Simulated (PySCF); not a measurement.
Isomers of C7H13ClOSi.

All values: PBE0/pcSseg-1 (PySCF) at GFN2-xTB geometries, gas phase, one conformer each.

**Question.** Rank by the lowest IAO charge on any atom, highest value first.
A. `[CH3:1][CH2:2][CH2:3][C:4](=[O:5])/[C:6]([Cl:7])=[CH:8]\[SiH2:9][CH3:10]` with C1–C2–C3–C4 63°, C2–C3–C4–O5 -101°, C3–C4–C6–Cl7 5°, C6–C8–Si9–C10 178°
B. `[CH3:1][CH:2]([CH3:3])[CH2:4][O:5][C:6]1=[C:7]([SiH2:8][Cl:9])[CH2:10]1` with C1–C2–C4–O5 66°, C2–C4–O5–C6 -98°, C4–O5–C6–C7 -4°, C6–C7–Si8–Cl9 -137°
C. `[CH3:1][SiH2:2]/[CH:3]=[C:4](/[Cl:5])[C:6](=[O:7])[CH:8]([CH3:9])[CH3:10]` with C1–Si2–C3–C4 -75°, C3–C4–C6–O7 1°, C4–C6–C8–C9 -83°
D. `[CH3:1][C:2]#[C:3][CH2:4][Si@H:5]([CH2:6][Cl:7])[O:8][CH2:9][CH3:10]` with C3–C4–Si5–C6 -67°, C4–Si5–C6–Cl7 175°, C4–Si5–O8–C9 176°, Si5–O8–C9–C10 -153°
E. `[CH3:1][CH2:2][O:3][C@:4]1([CH3:5])[CH:6]=[C:7]([Cl:8])[CH2:9][SiH2:10]1` with C1–C2–O3–C4 -160°, C2–O3–C4–C5 -60°
F. `[CH3:1][C@@:2]1([C:3](=[O:4])[Cl:5])[CH2:6][CH2:7][C@@H:8]([SiH3:9])[CH2:10]1` with C1–C2–C3–O4 -120°, C1–C2–C6–C7 120°, C2–C6–C7–C8 27°, C6–C7–C8–Si9 -166°, C7–C8–C10–C2 40°

**Answer.** F (-0.413 e), B (-0.439 e), E (-0.546 e), D (-0.647 e), C (-0.706 e), A (-0.736 e).

**Question.** Rank by LUMO energy, lowest first.
A. `[CH3:1][C@@:2]1([C:3](=[O:4])[Cl:5])[CH2:6][CH2:7][C@@H:8]([SiH3:9])[CH2:10]1` with C1–C2–C3–O4 -120°, C1–C2–C6–C7 120°, C2–C6–C7–C8 27°, C6–C7–C8–Si9 -166°, C7–C8–C10–C2 40°
B. `[CH3:1][CH2:2][O:3][C@:4]1([CH3:5])[CH:6]=[C:7]([Cl:8])[CH2:9][SiH2:10]1` with C1–C2–O3–C4 -160°, C2–O3–C4–C5 -60°
C. `[CH3:1][CH:2]([CH3:3])[CH2:4][O:5][C:6]1=[C:7]([SiH2:8][Cl:9])[CH2:10]1` with C1–C2–C4–O5 66°, C2–C4–O5–C6 -98°, C4–O5–C6–C7 -4°, C6–C7–Si8–Cl9 -137°
D. `[CH3:1]/[C:2](=[C:3](\[SiH3:4])[C:5](=[O:6])[Cl:7])[CH:8]([CH3:9])[CH3:10]` with C2–C3–C5–O6 -110°, C1–C2–C8–C9 -49°
E. `[CH3:1][SiH2:2]/[CH:3]=[C:4](/[Cl:5])[C:6](=[O:7])[CH:8]([CH3:9])[CH3:10]` with C1–Si2–C3–C4 -75°, C3–C4–C6–O7 1°, C4–C6–C8–C9 -83°
F. `[CH3:1][CH2:2][O:3][C@@H:4]1[CH:5]=[CH:6][C@@H:7]([Cl:8])[C@H:9]1[SiH3:10]` with C1–C2–O3–C4 -174°, C2–O3–C4–C5 -79°, O3–C4–C5–C6 -129°, C5–C6–C7–Cl8 -106°, C6–C7–C9–Si10 -145°, O3–C4–C9–C7 141°

**Answer.** E (-2.33 eV), D (-1.39 eV), A (-0.94 eV), F (-0.51 eV), C (-0.28 eV), B (0.10 eV).

**Question.** Rank by HOMO–LUMO gap, lowest first.
A. `[CH3:1][CH2:2][CH2:3][C:4](=[O:5])/[C:6]([Cl:7])=[CH:8]\[SiH2:9][CH3:10]` with C1–C2–C3–C4 63°, C2–C3–C4–O5 -101°, C3–C4–C6–Cl7 5°, C6–C8–Si9–C10 178°
B. `[CH3:1][CH:2]([CH3:3])[CH2:4][O:5][C:6]1=[C:7]([SiH2:8][Cl:9])[CH2:10]1` with C1–C2–C4–O5 66°, C2–C4–O5–C6 -98°, C4–O5–C6–C7 -4°, C6–C7–Si8–Cl9 -137°
C. `[CH3:1][C@@:2]1([C:3](=[O:4])[Cl:5])[CH2:6][CH2:7][C@@H:8]([SiH3:9])[CH2:10]1` with C1–C2–C3–O4 -120°, C1–C2–C6–C7 120°, C2–C6–C7–C8 27°, C6–C7–C8–Si9 -166°, C7–C8–C10–C2 40°
D. `[CH3:1]/[C:2](=[C:3](\[SiH3:4])[C:5](=[O:6])[Cl:7])[CH:8]([CH3:9])[CH3:10]` with C2–C3–C5–O6 -110°, C1–C2–C8–C9 -49°
E. `[CH3:1][CH2:2][O:3][C@@H:4]1[CH:5]=[CH:6][C@@H:7]([Cl:8])[C@H:9]1[SiH3:10]` with C1–C2–O3–C4 -174°, C2–O3–C4–C5 -79°, O3–C4–C5–C6 -129°, C5–C6–C7–Cl8 -106°, C6–C7–C9–Si10 -145°, O3–C4–C9–C7 141°

**Answer.** A (5.34 eV), D (6.20 eV), B (6.37 eV), E (7.01 eV), C (7.42 eV).

All values together:

| SMILES | μ (D) | HOMO (eV) | LUMO (eV) | lowest IAO charge (e) | highest IAO charge (e) | lowest Hirshfeld charge (e) | highest Hirshfeld charge (e) |
| --- | --- | --- | --- | --- | --- | --- | --- |
| C/C(=C(\[SiH3])C(=O)Cl)C(C)C | 3.94 | -7.59 | -1.39 | -0.424 (C) | +0.603 (Si) | -0.198 (O) | +0.314 (Si) |
| CC#CC[Si@H](CCl)OCC | 1.06 | -6.99 | 0.51 | -0.647 (O) | +1.175 (Si) | -0.220 (O) | +0.422 (Si) |
| CCO[C@@H]1C=C[C@@H](Cl)[C@H]1[SiH3] | 2.32 | -7.52 | -0.51 | -0.422 (C) | +0.590 (Si) | -0.131 (O) | +0.283 (Si) |
| C[SiH2]/C=C(/Cl)C(=O)C(C)C | 1.80 | -7.74 | -2.33 | -0.706 (C) | +0.783 (Si) | -0.214 (C) | +0.317 (Si) |
| CCO[C@]1(C)C=C(Cl)C[SiH2]1 | 2.65 | -6.96 | 0.10 | -0.546 (C) | +0.714 (Si) | -0.168 (C) | +0.336 (Si) |
| C[C@@]1(C(=O)Cl)CC[C@@H]([SiH3])C1 | 2.78 | -8.36 | -0.94 | -0.413 (C) | +0.594 (Si) | -0.188 (O) | +0.314 (Si) |
| CCCC(=O)/C(Cl)=C\[SiH2]C | 1.58 | -7.65 | -2.31 | -0.736 (C) | +0.795 (Si) | -0.228 (C) | +0.319 (Si) |
| CC(C)COC1=C([SiH2]Cl)C1 | 3.42 | -6.65 | -0.28 | -0.439 (C) | +0.810 (Si) | -0.163 (C) | +0.335 (Si) |

Conformers: `[CH3:1]/[C:2](=[C:3](\[SiH3:4])[C:5](=[O:6])[Cl:7])[CH:8]([CH3:9])[CH3:10]` with C2–C3–C5–O6 -110°, C1–C2–C8–C9 -49°; `[CH3:1][C:2]#[C:3][CH2:4][Si@H:5]([CH2:6][Cl:7])[O:8][CH2:9][CH3:10]` with C3–C4–Si5–C6 -67°, C4–Si5–C6–Cl7 175°, C4–Si5–O8–C9 176°, Si5–O8–C9–C10 -153°; `[CH3:1][CH2:2][O:3][C@@H:4]1[CH:5]=[CH:6][C@@H:7]([Cl:8])[C@H:9]1[SiH3:10]` with C1–C2–O3–C4 -174°, C2–O3–C4–C5 -79°, O3–C4–C5–C6 -129°, C5–C6–C7–Cl8 -106°, C6–C7–C9–Si10 -145°, O3–C4–C9–C7 141°; `[CH3:1][SiH2:2]/[CH:3]=[C:4](/[Cl:5])[C:6](=[O:7])[CH:8]([CH3:9])[CH3:10]` with C1–Si2–C3–C4 -75°, C3–C4–C6–O7 1°, C4–C6–C8–C9 -83°; `[CH3:1][CH2:2][O:3][C@:4]1([CH3:5])[CH:6]=[C:7]([Cl:8])[CH2:9][SiH2:10]1` with C1–C2–O3–C4 -160°, C2–O3–C4–C5 -60°; `[CH3:1][C@@:2]1([C:3](=[O:4])[Cl:5])[CH2:6][CH2:7][C@@H:8]([SiH3:9])[CH2:10]1` with C1–C2–C3–O4 -120°, C1–C2–C6–C7 120°, C2–C6–C7–C8 27°, C6–C7–C8–Si9 -166°, C7–C8–C10–C2 40°; `[CH3:1][CH2:2][CH2:3][C:4](=[O:5])/[C:6]([Cl:7])=[CH:8]\[SiH2:9][CH3:10]` with C1–C2–C3–C4 63°, C2–C3–C4–O5 -101°, C3–C4–C6–Cl7 5°, C6–C8–Si9–C10 178°; `[CH3:1][CH:2]([CH3:3])[CH2:4][O:5][C:6]1=[C:7]([SiH2:8][Cl:9])[CH2:10]1` with C1–C2–C4–O5 66°, C2–C4–O5–C6 -98°, C4–O5–C6–C7 -4°, C6–C7–Si8–Cl9 -137°.

Time and hardware: 8 timed runs behind this (PBE0/pcSseg-1 NMR shielding; inputs of 23 atoms) took 68 s to 2.9 min of wall time each (median 1.9 min), on one thread of various Arm Neoverse processors (where recorded). Some hosts were shared with other jobs.
